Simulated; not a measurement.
Cm+, 95 electrons, occupied as [Rn] 5f7 7s2. All-electron calculation, Dirac Kohn-Sham, PBE, spin-unpolarised, spherical densities, finite nucleus; open shells fill j = l - 1/2 first; Fermi nuclear charge, rms radius 5.8153 fm. Program: a radial shooting solver on a logarithmic mesh with Libxc functionals.

X-ray form factor f0, the Fourier transform of the density (f0(0) = 95):

sin(theta)/lambda (1/angstrom),f0 (electrons)
0.05,93.621
0.1,90.138
0.15,85.720
0.2,81.087
0.25,76.512
0.3,72.129
0.4,64.287
0.5,57.800
0.6,52.419
0.8,43.898
1,37.425
1.25,31.176
1.5,26.176
2,18.993

The run behind this took 0.25 s of wall time on one thread (processor not recorded).
